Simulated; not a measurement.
All-electron atom: Ca IV in [He] 2s2 2p5.5 3s2 3p5 4s0.5 (fractional occupations, a model configuration). Calculated with a radial shooting solver on a logarithmic mesh with Libxc functionals: scalar-relativistic Kohn-Sham, BLYP, spin-polarised, spherical densities, finite nucleus; open shells are filled with parallel spins first; Fermi nuclear charge, rms radius 3.4776 fm.

Radial electron density D(r) = 4 pi r^2 rho(r):

| r (bohr) | D(r) (e/bohr) | spin D(r) |
|---|---|---|
| 0.004781 | 1.340 | 0.000674 |
| 0.005434 | 1.682 | 0.000854 |
| 0.006176 | 2.103 | 0.00108 |
| 0.007075 | 2.655 | 0.00139 |
| 0.008042 | 3.291 | 0.00176 |
| 0.00914 | 4.057 | 0.00222 |
| 0.01039 | 4.972 | 0.00282 |
| 0.01181 | 6.051 | 0.00359 |
| 0.01342 | 7.309 | 0.00460 |
| 0.01537 | 8.848 | 0.00603 |
| 0.01747 | 10.48 | 0.00785 |
| 0.01986 | 12.28 | 0.0103 |
| 0.02257 | 14.20 | 0.0138 |
| 0.02565 | 16.19 | 0.0187 |
| 0.02939 | 18.28 | 0.0262 |
| 0.0334 | 20.11 | 0.0365 |
| 0.03796 | 21.67 | 0.0513 |
| 0.04315 | 22.83 | 0.0727 |
| 0.04904 | 23.45 | 0.103 |
| 0.05618 | 23.45 | 0.150 |
| 0.06386 | 22.80 | 0.211 |
| 0.07258 | 21.61 | 0.295 |
| 0.08249 | 20.07 | 0.405 |
| 0.09375 | 18.50 | 0.547 |
| 0.1074 | 17.18 | 0.732 |
| 0.1221 | 16.62 | 0.937 |
| 0.1387 | 16.95 | 1.16 |
| 0.1577 | 18.15 | 1.38 |
| 0.1792 | 19.97 | 1.58 |
| 0.2037 | 21.88 | 1.72 |
| 0.2334 | 23.31 | 1.76 |
| 0.2652 | 23.44 | 1.69 |
| 0.3015 | 22.05 | 1.50 |
| 0.3426 | 19.23 | 1.23 |
| 0.3894 | 15.48 | 0.945 |
| 0.4461 | 11.38 | 0.692 |
| 0.5071 | 8.300 | 0.568 |
| 0.5763 | 6.515 | 0.583 |
| 0.655 | 6.081 | 0.719 |
| 0.7444 | 6.577 | 0.910 |
| 0.8529 | 7.335 | 1.07 |
| 0.9694 | 7.576 | 1.11 |
| 1.102 | 7.034 | 1.02 |
| 1.252 | 5.800 | 0.825 |
| 1.423 | 4.239 | 0.609 |
| 1.63 | 2.680 | 0.428 |
| 1.853 | 1.582 | 0.333 |
| 2.106 | 0.8978 | 0.298 |
| 2.394 | 0.5305 | 0.285 |
| 2.721 | 0.3411 | 0.257 |
| 3.092 | 0.2258 | 0.202 |
| 3.543 | 0.1343 | 0.129 |
| 4.026 | 0.07049 | 0.0697 |
| 4.576 | 0.03040 | 0.0303 |
| 5.201 | 0.01044 | 0.0104 |
| 5.911 | 0.002774 | 0.00277 |
| 6.773 | 0.0004950 | 0.000495 |

D(r) has 3 maxima, at r = 0.0523, 0.253, 0.946 bohr, and minima at 0.124, 0.645 bohr, inside which lie 2.16, 9.85 electrons.

Time and hardware: the calculation behind this took 0.11 s of wall time on one thread (processor not recorded).
